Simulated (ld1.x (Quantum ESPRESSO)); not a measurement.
ruthenium (Ru): PAW pseudisation with PBE, scalar-relativistic reference atom.

The input file (ld1.x (Quantum ESPRESSO) 7.5):

```
&input
   title='Ru', zed=44., rel=1, dft='PBE', iswitch=3,
   config='[Kr] 4d7 5s0.5 5p0',
   nld=3, rlderiv=3.40, eminld=-3.0, emaxld=5.0, deld=0.02
 /
 &inputp
   pseudotype=3, lpaw=.true., tm=.true., lloc=-1, rcloc=1.20,
   nlcc=.true., new_core_ps=.true., rcore=1.55,
   which_augfun='BESSEL', rmatch_augfun=1.00,
   file_pseudopw='Ru.UPF', file_wfcaegen='ae.wfc', file_wfcncgen='nc.wfc', file_beta='beta', file_chi='chi', file_wfcusgen='us.wfc'
 /
6
5S  1  0   0.50   0.00  1.80  2.10  0.0
5S  1  0   0.00  -0.10  1.80  2.10  0.0
5P  2  1   0.00   0.00  2.35  3.15  0.0
5P  2  1   0.00   0.65  2.35  3.15  0.0
4D  3  2   7.00   0.00  1.10  1.55  0.0
4D  3  2   0.00   0.45  1.10  1.55  0.0
 &test
   configts(1)='4d7 5s0.5 5p0'
 /
```

Command:

```bash
ld1.x < Ru.in > Ru.out
```

Output (shortened: banner, matrices, multipoles, cross overlaps and the repeated all-electron block are left out):

```
[... start of the log left out ...]

     ------------------- End of pseudopotential generation -------------------

     Computing logarithmic derivative in   3.39424

       Warning: n=1, l=0 expected 0 nodes, found 1
       Setting wfc to zero for this iteration
       (This warning will only be printed once per wavefunction)

       Zero norm: self consistency problem; state:  2 (l=  0, j=0.0)
       Zero norm: self consistency problem; state:  2 (l=  0, j=0.0)
       Zero norm: self consistency problem; state:  2 (l=  0, j=0.0)
       Zero norm: self consistency problem; state:  2 (l=  0, j=0.0)
       Zero norm: self consistency problem; state:  2 (l=  0, j=0.0)
       Zero norm: self consistency problem; state:  2 (l=  0, j=0.0)
       Zero norm: self consistency problem; state:  2 (l=  0, j=0.0)
       Zero norm: self consistency problem; state:  2 (l=  0, j=0.0)
       Zero norm: self consistency problem; state:  2 (l=  0, j=0.0)
       Zero norm: self consistency problem; state:  2 (l=  0, j=0.0)
       Zero norm: self consistency problem; state:  2 (l=  0, j=0.0)
       Zero norm: self consistency problem; state:  2 (l=  0, j=0.0)
       Zero norm: self consistency problem; state:  2 (l=  0, j=0.0)
       Zero norm: self consistency problem; state:  2 (l=  0, j=0.0)
       Zero norm: self consistency problem; state:  2 (l=  0, j=0.0)
       Zero norm: self consistency problem; state:  2 (l=  0, j=0.0)
       Zero norm: self consistency problem; state:  2 (l=  0, j=0.0)
       Zero norm: self consistency problem; state:  2 (l=  0, j=0.0)
       Zero norm: self consistency problem; state:  2 (l=  0, j=0.0)
       Zero norm: self consistency problem; state:  2 (l=  0, j=0.0)

 %%%%%%%%%%%%%%%%%%%%%%%%%%%%%%%%%%%%%%%%%%%%%%%%%%%%%%%%%%%%%%%%%%%%%%%%%%%%%%
     Error in routine run_pseudo (1):
     Errors in PS-KS equation
 %%%%%%%%%%%%%%%%%%%%%%%%%%%%%%%%%%%%%%%%%%%%%%%%%%%%%%%%%%%%%%%%%%%%%%%%%%%%%%

     stopping ...
```

The run stopped because the pseudo-atom solver did not find the valence states with the expected number of nodes, which is the usual sign of a ghost state.

The run took about 0.69 s on one core of a shared server CPU.
